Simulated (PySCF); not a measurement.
Compound: C4H6F4Si.
Geometry (GFN2-xTB, Å), atoms numbered from 1 in this order:
```xyz
15
C4H6F4Si angstrom
C     -2.1339   -0.2509   -0.3634
C     -0.7091   -0.6556   -0.4719
C      0.3600   -0.0257    0.0168
Si     2.1366   -0.6230   -0.1724
F      2.0027   -1.9883   -1.0160
C      0.2170    1.2471    0.7789
F     -0.3450    2.2444    0.0678
F      1.4116    1.7223    1.1855
F     -0.5235    1.1277    1.8985
H     -2.5532   -0.1397   -1.3633
H     -2.6940   -1.0410    0.1371
H     -2.2713    0.6769    0.1825
H     -0.5350   -1.5752   -1.0159
H      2.7133   -0.9948    1.1076
H      2.9196    0.2837   -0.9937
```

Theory: TDDFT wB97X-D/def2-SVPD, vertical, gas phase, core orbitals frozen in the response (PySCF).

Ground-to-excited transition dipoles (e·a0, same axes as the geometry; the sign carries no meaning), for the states with f of 0.002 or more among the lowest 8:

```tsv
state	E (eV)	μx	μy	μz
S2	6.904	-1.535	-0.512	-0.465
S5	8.183	0.015	0.084	-0.135
S6	8.584	0.335	-0.060	-0.003
S7	8.667	-0.127	0.175	0.094
S8	8.941	-0.029	-0.176	0.289
```

Q: Work out the oscillator strengths.

A: f = (2/3) ΔE |μ|² with ΔE in hartree (27.2114 eV).

| state | \|μ\|² (au) | \|μ\| (D) | f |
| --- | --- | --- | --- |
| S2 | 2.835 | 4.28 | 0.480 |
| S5 | 0.025 | 0.41 | 0.005 |
| S6 | 0.116 | 0.87 | 0.024 |
| S7 | 0.056 | 0.60 | 0.012 |
| S8 | 0.116 | 0.86 | 0.025 |

Q: The point group is Cs. Which irreducible representation does each state belong to?

A: The ground state is totally symmetric, so the direction of μ fixes the label. Polarised normal to the mirror plane, so A″: S5 and S8. Polarised in the mirror plane, so A′: S2, S6 and S7.

Q: Which bond between heavy atoms lies closest to the direction of the S2 transition dipole?

A: C6–F8, at 3° from it; next C2–C3 at 13°.

Q: What angle do the transition dipoles of S2 and S6 make?

A: |cos θ| = |μa·μb| / (|μa| |μb|) = 0.84, so θ ≈ 33° (taken between 0 and 90°, since the signs are arbitrary).

Q: How is the summed strength of these states shared among x, y and z?

A: (2/3) Σ ΔE μα² gives 0.426 for x, 0.060 for y and 0.060 for z, 0.546 in all.

Q: What peak molar absorption coefficient would the strongest computed level give as a lone Gaussian band 0.4 eV wide at half height?

A: ε(max) = 2.175×10⁸ f / FWHM, with the width in cm⁻¹. S2: 2.175×10⁸ × 0.4796 / 3226 ≈ 32000 L mol⁻¹ cm⁻¹.

On one thread, Arm Neoverse N1, on a shared host, this took 1.9 min of wall time.

One conformer stands for the species.
